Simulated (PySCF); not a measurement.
Members of one series of related molecules.

All values: PBE0/pcSseg-1 (PySCF) at GFN2-xTB geometries, gas phase, one conformer each.

(1) Rank by LUMO energy, highest first.
A. `CC[Si@@H](C#N)CC(Cl)Cl`
B. `N#C[SiH2]CC(Cl)Cl`
C. `C=C(C)[Si@@H](C#N)CC(Cl)Cl`
D. `N#C[SiH](C#N)CC(Cl)Cl`

(2) Rank by the highest Hirshfeld charge on any atom, highest value first.
A. `C=C(C)[Si@@H](C#N)CC(Cl)Cl`
B. `C(C(Cl)Cl)[Si@@H](C#N)C`
C. `N#C[SiH](C#N)CC(Cl)Cl`
D. `N#C[Si@H](CC(Cl)Cl)N[SiH3]`

(3) Rank by the highest IAO charge on any atom, lowest value first.
A. `[SiH2](C#N)CC(Cl)Cl`
B. `N([SiH3])[Si@@H](CC(Cl)Cl)C#N`
C. `N#C[Si@H](C[SiH3])CC(Cl)Cl`

Results:

(1) A (-0.56 eV), B (-0.76 eV), C (-0.95 eV), D (-1.58 eV).

(2) C (+0.442 e), D (+0.419 e), B (+0.404 e), A (+0.388 e).

(3) A (+0.759 e), C (+0.896 e), B (+1.025 e).

All values together:

```json
{"SMILES": "N#C[SiH2]CC(Cl)Cl", "change": "parent", "formula": "C3H5Cl2NSi", "μ (D)": "3.72", "HOMO (eV)": "-8.91", "LUMO (eV)": "-0.76", "lowest IAO charge (e)": "-0.541 (C)", "highest IAO charge (e)": "+0.759 (Si)", "lowest Hirshfeld charge (e)": "-0.191 (N)", "highest Hirshfeld charge (e)": "+0.386 (Si)"}
{"SMILES": "N#C[Si@H](CC(Cl)Cl)N[SiH3]", "change": "H on Si replaced by NHSiH3", "formula": "C3H8Cl2N2Si2", "μ (D)": "4.63", "HOMO (eV)": "-8.10", "LUMO (eV)": "-0.93", "lowest IAO charge (e)": "-0.939 (N)", "highest IAO charge (e)": "+1.025 (Si)", "lowest Hirshfeld charge (e)": "-0.328 (N)", "highest Hirshfeld charge (e)": "+0.419 (Si)"}
{"SMILES": "N#C[Si@H](CC(Cl)Cl)C1CC1", "change": "H on Si replaced by cPr", "formula": "C6H9Cl2NSi", "μ (D)": "4.71", "HOMO (eV)": "-8.60", "LUMO (eV)": "-0.54", "lowest IAO charge (e)": "-0.542 (C)", "highest IAO charge (e)": "+0.903 (Si)", "lowest Hirshfeld charge (e)": "-0.198 (N)", "highest Hirshfeld charge (e)": "+0.396 (Si)"}
{"SMILES": "C=C(C)[Si@@H](C#N)CC(Cl)Cl", "change": "H on Si replaced by isopropenyl", "formula": "C6H9Cl2NSi", "μ (D)": "4.30", "HOMO (eV)": "-8.23", "LUMO (eV)": "-0.95", "lowest IAO charge (e)": "-0.540 (C)", "highest IAO charge (e)": "+0.884 (Si)", "lowest Hirshfeld charge (e)": "-0.195 (N)", "highest Hirshfeld charge (e)": "+0.388 (Si)"}
{"SMILES": "N#C[SiH](C#N)CC(Cl)Cl", "change": "H on Si replaced by CN", "formula": "C4H4Cl2N2Si", "μ (D)": "2.98", "HOMO (eV)": "-9.33", "LUMO (eV)": "-1.58", "lowest IAO charge (e)": "-0.539 (C)", "highest IAO charge (e)": "+0.905 (Si)", "lowest Hirshfeld charge (e)": "-0.173 (N)", "highest Hirshfeld charge (e)": "+0.442 (Si)"}
{"SMILES": "CC[Si@@H](C#N)CC(Cl)Cl", "change": "H on Si replaced by C2H5", "formula": "C5H9Cl2NSi", "μ (D)": "4.54", "HOMO (eV)": "-8.71", "LUMO (eV)": "-0.56", "lowest IAO charge (e)": "-0.542 (C)", "highest IAO charge (e)": "+0.893 (Si)", "lowest Hirshfeld charge (e)": "-0.197 (N)", "highest Hirshfeld charge (e)": "+0.399 (Si)"}
{"SMILES": "N#C[Si@H](C[SiH3])CC(Cl)Cl", "change": "H on Si replaced by CH2SiH3", "formula": "C4H9Cl2NSi2", "μ (D)": "4.06", "HOMO (eV)": "-8.78", "LUMO (eV)": "-0.66", "lowest IAO charge (e)": "-0.821 (C)", "highest IAO charge (e)": "+0.896 (Si)", "lowest Hirshfeld charge (e)": "-0.244 (C)", "highest Hirshfeld charge (e)": "+0.400 (Si)"}
{"SMILES": "C[Si@H](C#N)CC(Cl)Cl", "change": "H on Si replaced by CH3", "formula": "C4H7Cl2NSi", "μ (D)": "2.85", "HOMO (eV)": "-8.94", "LUMO (eV)": "-0.62", "lowest IAO charge (e)": "-0.718 (C)", "highest IAO charge (e)": "+0.906 (Si)", "lowest Hirshfeld charge (e)": "-0.205 (C)", "highest Hirshfeld charge (e)": "+0.404 (Si)"}
```

Conformers: `[N:1]#[C:2][SiH2:3][CH2:4][CH:5]([Cl:6])[Cl:7]` with C2–Si3–C4–C5 43°, Si3–C4–C5–Cl6 54°; `[N:1]#[C:2][Si@H:3]([CH2:4][CH:5]([Cl:6])[Cl:7])[NH:8][SiH3:9]` with C2–Si3–C4–C5 38°, Si3–C4–C5–Cl6 175°, C2–Si3–N8–Si9 -57°; `[N:1]#[C:2][Si@H:3]([CH2:4][CH:5]([Cl:6])[Cl:7])[CH:8]1[CH2:9][CH2:10]1` with C2–Si3–C4–C5 40°, Si3–C4–C5–Cl6 55°, C2–Si3–C8–C9 -153°; `[CH2:1]=[C:2]([CH3:3])[Si@@H:4]([C:5]#[N:6])[CH2:7][CH:8]([Cl:9])[Cl:10]` with C1–C2–Si4–C5 -129°, C2–Si4–C7–C8 -159°, Si4–C7–C8–Cl9 -55°; `[N:1]#[C:2][SiH:3]([C:4]#[N:5])[CH2:6][CH:7]([Cl:8])[Cl:9]` with C2–Si3–C6–C7 45°, Si3–C6–C7–Cl8 50°; `[CH3:1][CH2:2][Si@@H:3]([C:4]#[N:5])[CH2:6][CH:7]([Cl:8])[Cl:9]` with C1–C2–Si3–C4 -175°, C2–Si3–C6–C7 -156°, Si3–C6–C7–Cl8 -57°; `[N:1]#[C:2][Si@H:3]([CH2:4][SiH3:5])[CH2:6][CH:7]([Cl:8])[Cl:9]` with C2–Si3–C4–Si5 60°, C2–Si3–C6–C7 29°, Si3–C6–C7–Cl8 56°; `[CH3:1][Si@H:2]([C:3]#[N:4])[CH2:5][CH:6]([Cl:7])[Cl:8]` with C1–Si2–C5–C6 -49°, Si2–C5–C6–Cl7 -55°.

Task: Give the shifts from the parent, `N#C[SiH2]CC(Cl)Cl`.

Result: 
```json
{"SMILES": "N#C[Si@H](CC(Cl)Cl)N[SiH3]", "change in μ (D)": "+0.91", "change in HOMO (eV)": "+0.81", "change in LUMO (eV)": "-0.17"}
{"SMILES": "N#C[Si@H](CC(Cl)Cl)C1CC1", "change in μ (D)": "+0.99", "change in HOMO (eV)": "+0.31", "change in LUMO (eV)": "+0.22"}
{"SMILES": "C=C(C)[Si@@H](C#N)CC(Cl)Cl", "change in μ (D)": "+0.58", "change in HOMO (eV)": "+0.68", "change in LUMO (eV)": "-0.19"}
{"SMILES": "N#C[SiH](C#N)CC(Cl)Cl", "change in μ (D)": "-0.74", "change in HOMO (eV)": "-0.42", "change in LUMO (eV)": "-0.82"}
{"SMILES": "CC[Si@@H](C#N)CC(Cl)Cl", "change in μ (D)": "+0.82", "change in HOMO (eV)": "+0.20", "change in LUMO (eV)": "+0.20"}
{"SMILES": "N#C[Si@H](C[SiH3])CC(Cl)Cl", "change in μ (D)": "+0.34", "change in HOMO (eV)": "+0.13", "change in LUMO (eV)": "+0.10"}
{"SMILES": "C[Si@H](C#N)CC(Cl)Cl", "change in μ (D)": "-0.87", "change in HOMO (eV)": "-0.03", "change in LUMO (eV)": "+0.14"}
```

Run times: 8 timed runs behind this (PBE0/pcSseg-1 NMR shielding; inputs of 12 to 19 atoms) took 50 s to 1.9 min of wall time each (median 95 s), on one thread of Arm Neoverse N1. The hosts were shared with other jobs.
